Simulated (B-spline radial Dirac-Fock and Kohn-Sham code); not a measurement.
Z = 107 (bohrium), transition energy 1800 keV. Method: a Dirac-Hartree-Slater potential of the neutral atom with a Latter tail (no hole, which puts coefficients of high multipoles low close above an edge), finite nucleus with surface currents. Computed with an atomic code on a B-spline grid. Subshells that would emit electrons below 1 keV are left out, and so is internal pair formation.

Problem. A pure transition shows α(K) = 0.0675, L1/L2 = 3.95 and L1/L3 = 60.7. What is its multipolarity?
A. E1
B. M1
C. M2
D. M3
E. E2
F. M4
G. E3
H. E4

Solution. D. For comparison, α(K), L1/L2, L1/L3 are E1 0.00209, 6.85, 30.5; E2 0.00663, 2.78, 43.6; E3 0.0137, 1.77, 44.9; E4 0.0230, 1.35, 38.2; M1 0.0210, 5.31, 376; M2 0.0468, 4.84, 194; M4 0.0923, 3.29, 25.7.
